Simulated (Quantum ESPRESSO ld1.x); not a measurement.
Q: All-electron atom: Cm III in [Xe] 4f14 5d10 5f8 6p6 7s2 (not the ground configuration). Calculated with ld1.x of Quantum ESPRESSO 7.5: scalar-relativistic Kohn-Sham, LDA (Slater exchange, VWN5 correlation), spin-polarised, spherical densities, point nucleus; open shells are filled with parallel spins first. Some entries of the table are withheld. Estimate them.

orbital,occ.,eigenvalue (eV),<r^2> (bohr^2)
1s down,1,-128913,0.0002311
1s up,1,-128913,0.0002311
2s up,1,-24524.0,0.003434
2s down,1,-24524.0,0.003434
2p up,3,-20040.8,0.003150
2p down,3,-20040.8,0.003150
3s up,1,-6293.78,0.02202
3s down,1,-6293.07,0.02202
3p up,3,-5063.24,0.02406
3p down,3,-5062.50,0.02406
3d up,5,-4070.25,0.02010
3d down,5,-4069.65,0.02010
4s up,1,-1660.41,0.1007
4s down,1,-1659.88,0.1007
4p up,3,-1259.49,0.1191
4p down,3,-1259.00,0.1191
4d up,5,-882.234,0.1293
4d down,5,-881.696,0.1292
4f up,7,-490.897,0.1251
4f down,7,-490.145,0.1250
5s up,1,-395.530,0.4202
5s down,1,-393.207,0.4185
5p up,3,-268.873,0.5395
5p down,3,-265.961,0.5370
5d up,5,-142.882,(1)
5d down,5,-139.462,(2)
6p up,3,-46.7531,(3)
6p down,3,-44.3190,(4)
5f up,7,-28.6255,(5)
5f down,1,-25.2213,(6)
7s up,1,-18.8778,10.63
7s down,1,-18.3826,11.03

A: 
(1) 5d up <r^2> (bohr^2): 0.7376
(2) 5d down <r^2> (bohr^2): 0.7344
(3) 6p up <r^2> (bohr^2): 2.950
(4) 6p down <r^2> (bohr^2): 3.055
(5) 5f up <r^2> (bohr^2): 1.654
(6) 5f down <r^2> (bohr^2): 1.750

Timing: the run behind this needed 1 s of wall time on one thread (processor not recorded).
